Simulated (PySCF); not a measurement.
fac-W(N2)3(CO)3, C₃N₆O₃W (singlet state).
Bonds: W1–N2, W1–C4, W1–N6, W1–C8, W1–N10, W1–C12, N2–N3, C4–O5, N6–N7, C8–O9, N10–N11, C12–O13.

Computed by this run: PBE0-D3(BJ)/def2-SVP geometry optimisation, gas phase, def2 core potentials past Kr in PySCF 2.14.0; density fitting, grid level 1; the optimiser is geomeTRIC in internal coordinates, started from a GFN2-xTB structure with every atom displaced at random (about 0.03 Å).

Step 0: E = -19985.7146 eV
```
atom  x, y, z in Å  |  force x, y, z in eV/Å
W1      0.0670   -0.0692    0.0188   -4.229   2.147  -3.617
N2     -0.0013    0.0059    1.9332    0.050  -0.564   0.265
N3     -0.0289    0.0267    3.0233   -0.105   0.290   4.007
C4      0.1205    0.0223   -2.0168   -0.865  -0.978  -3.115
O5      0.0053   -0.0189   -3.1758    0.527   0.414   2.359
N6      1.9271    0.0513    0.0270    9.283  -0.580   0.567
N7      3.0767    0.0573    0.0597   -3.663   0.331  -0.200
C8     -1.9602    0.0158   -0.0127   -5.581  -1.023   0.411
O9     -3.1497   -0.0036    0.0402    4.608   0.396  -0.365
N10     0.0030    1.9335    0.0583    0.174   1.991  -0.100
N11    -0.0040    3.0415    0.0756   -0.080   0.524   0.070
C12     0.0417   -2.0023    0.0281    0.101   1.100  -0.274
O13    -0.0667   -3.1123   -0.0366   -0.221  -4.049  -0.006
```

Step 1: E = -19987.1075 eV
```
atom  x, y, z in Å  |  force x, y, z in eV/Å
W1      0.0397   -0.0523   -0.0053   -1.800   0.724  -1.606
N2      0.0450   -0.0014    2.0172   -0.148  -0.249   1.003
N3      0.0592    0.0241    3.1271    0.032   0.095   0.387
C4      0.0332    0.0087   -2.0632   -0.353  -0.560  -0.204
O5     -0.0839   -0.0152   -3.2055    0.251   0.204   0.420
N6      2.0292    0.0454    0.0867    3.432  -0.330   0.166
N7      3.1529    0.0684    0.1560   -1.580   0.133  -0.107
C8     -2.0148   -0.0079   -0.0718   -0.967  -0.534   0.322
O9     -3.1694   -0.0161   -0.0567    1.116   0.175  -0.159
N10     0.0008    2.0198    0.0338    0.149   0.859  -0.042
N11     0.0011    3.1306    0.0561   -0.057  -0.037   0.025
C12     0.0152   -2.0605   -0.0024   -0.133   0.410  -0.308
O13    -0.0776   -3.1956   -0.0498    0.059  -0.888   0.103
```

Task: Estimate the geometry and energy of step 2. (The exact step hangs on the optimiser's Hessian estimate; all steps are aligned on step 1, rigid shifts and turns removed.)

Result: E = -19987.3345 eV, largest force 1.051 eV/Å
```
atom  x, y, z in Å  |  force x, y, z in eV/Å
W1      0.0256   -0.0341   -0.0087   -0.741  -0.037  -0.530
N2     -0.1006   -0.0007    2.0753    0.361   0.006   0.987
N3     -0.1494    0.0313    3.1879   -0.088  -0.022  -0.480
C4      0.0620   -0.0260   -2.0320   -0.282  -0.078   0.417
O5      0.0170   -0.0361   -3.1741    0.097   0.022  -0.479
N6      2.0982    0.0240   -0.0449    0.316  -0.039   0.351
N7      3.2064    0.0567   -0.0475    0.387   0.024  -0.093
C8     -1.9992   -0.0457    0.0024    0.742  -0.024  -0.107
O9     -3.1389   -0.0489    0.0261   -0.828  -0.012  -0.023
N10     0.0253    2.0817    0.0460    0.080   0.385   0.001
N11     0.0339    3.1919    0.0808   -0.031  -0.178  -0.008
C12     0.0053   -2.0498   -0.0298   -0.088  -0.119  -0.067
O13    -0.0552   -3.1963   -0.0594    0.073   0.073   0.031
```

The energy changes by -0.2269 eV. The first-order estimate −F·Δx gives -0.4483 eV and the mean of the old and new forces, exact on a quadratic surface, -0.2327 eV. The step makes an angle of 78° with the force vector and moves no atom by more than 0.217 Å.

The cost below is that of the whole optimisation. Hardware: one thread, Arm Neoverse V1 (aarch64), shared host with 64 logical CPUs at a one-minute load of 12. Cost: 4.5 min, 0.94 GiB resident at most.
